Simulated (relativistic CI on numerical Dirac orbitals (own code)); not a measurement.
Energy levels of Fl78+

Computed by Dirac-Coulomb-Breit CI, orbitals from a KLI potential per configuration, model QED (radiative potential, 1s self-energy scaled to tabulated hydrogen-like ionisation energies up to Z = 110 and extrapolated), unscaled Slater integrals (own radial code, finite nucleus).

Configuration list (outside the closed core [Ar] 3d10): 4s2.4p6, 4s2.4p5.4d, 4s2.4p5.4f, 4s.4p6.4d, 4s.4p6.4f, 4s2.4p5.5s, 4s2.4p5.5p, 4p6.4d.4f, 4s2.4p5.5d, 4s.4p6.5s, 4s2.4p5.5f, 4s2.4p5.5g, 4s.4p6.5p, 4s2.4p5.6s, 4p6.4f.5s, 4s.4p6.5d, 4s2.4p5.6p, 4s.4p6.5f, 4s2.4p5.6d, 4s.4p6.5g, 4s2.4p5.6f, 4p6.4d2, 4p5.4d3, 4p5.4d2.4f, 4p5.4d2.5s, 4p5.4d2.5p, 4p6.4f2, 4p5.4d.4f2, 4p5.4f3, 4p5.4f2.5s, 4p5.4f2.5p, 4p6.4d.5s, 4p5.4d.4f.5s, 4p5.4d.5s2, 4p5.4d.5s.5p. Double excitations out of closed p, d and f shells are left out; levels of such configurations are missing from the list, as are those of other unlisted configurations, and high levels can miss mixing partners. These lack a partner that the ground configuration has and come out too high: 4s2.4p5.5d, 4s2.4p5.5f, 4s2.4p5.5g, 4s2.4p5.6s, 4s2.4p5.6p.

| No. | Configuration | Term | J | E (eV) | % | Landé g |
| --- | --- | --- | --- | --- | --- | --- |
| 1 | 4s2.4p6 | 1S | 0 | 0.00 | 100 |  |
| 2 | 4s2.4p5.4d | 3P° | 0 | 300.40 | 100 |  |
| 3 | 4s2.4p5.4d | 3P° | 1 | 312.18 | 61 | 1.107 |
| 4 | 4s2.4p5.4d | 3F° | 3 | 314.04 | 54 | 1.053 |
| 5 | 4s2.4p5.4d | 3D° | 2 | 317.00 | 53 | 1.055 |
| 6 | 4s2.4p5.4d | 3F° | 4 | 487.59 | 100 | 1.236 |
| 7 | 4s2.4p5.4d | 1D° | 2 | 492.39 | 47 | 1.196 |
| 8 | 4s2.4p5.4d | 3D° | 3 | 501.97 | 71 | 1.223 |
| 9 | 4s2.4p5.4d | 1P° | 1 | 534.66 | 59 | 1.028 |
| 10 | 4s2.4p5.4f | 3D | 1 | 844.75 | 100 | 0.487 |
| 11 | 4s2.4p5.4f | 3G | 4 | 853.97 | 54 | 1.022 |
| 12 | 4s2.4p5.4f | 3D | 2 | 855.92 | 51 | 0.923 |
| 13 | 4s2.4p5.4f | 3F | 3 | 860.50 | 51 | 0.985 |
| 14 | 4s2.4p5.4f | 3G | 5 | 907.92 | 100 | 1.187 |
| 15 | 4s2.4p5.4f | 1F | 3 | 914.26 | 44 | 1.128 |
| 16 | 4s2.4p5.4f | 3F | 4 | 920.63 | 71 | 1.167 |
| 17 | 4s2.4p5.4f | 1D | 2 | 920.96 | 62 | 0.998 |
| 18 | 4s2.4p5.4d | 3F° | 2 | 1346.16 | 74 | 0.750 |
| 19 | 4s2.4p5.4d | 3D° | 1 | 1380.28 | 48 | 0.823 |
| 20 | 4s2.4p5.4d | 3P° | 2 | 1528.35 | 47 | 1.274 |
| 21 | 4s2.4p5.4d | 3F° | 3 | 1532.83 | 44 | 1.096 |
| 22 | 4s.4p6.4d | 3D | 1 | 1595.28 | 100 | 0.485 |
| 23 | 4s.4p6.4d | 3D | 2 | 1602.36 | 65 | 1.091 |
| 24 | 4s.4p6.4d | 3D | 3 | 1773.36 | 99 | 1.316 |
| 25 | 4s.4p6.4d | 1D | 2 | 1788.47 | 65 | 1.044 |
| 26 | 4s2.4p5.4f | 3G | 3 | 1888.31 | 73 | 0.811 |
| 27 | 4s2.4p5.4f | 3F | 2 | 1901.93 | 44 | 0.877 |
| 28 | 4s2.4p5.4f | 3D | 3 | 1949.32 | 53 | 1.191 |
| 29 | 4s2.4p5.4f | 3G | 4 | 1950.31 | 41 | 1.070 |
| 30 | 4s2.4p5.5s | 3P° | 2 | 2001.93 | 100 | 1.486 |

Energies count from the lowest computed level; ° marks odd parity.

The mean weight of the leading LS term, summed over parents, in these 30 levels is 68 %, and that of the leading jj configuration (from the same eigenvectors) 100 %, so jj coupling describes them better and the LS labels are nominal.

At this charge energies of transitions that change n are usually good to better than 1 %, and those within a shell (Δn = 0) to a few per cent.

LS names give the leading component of a level, which can be under half, so a name can repeat, a term be missing and a line seem to break the LS rules.

Time and hardware: the calculation behind this took 4.7 s of wall time on one thread of Intel Xeon Platinum 8375C (Ice Lake). The host was shared, so the time is rough.
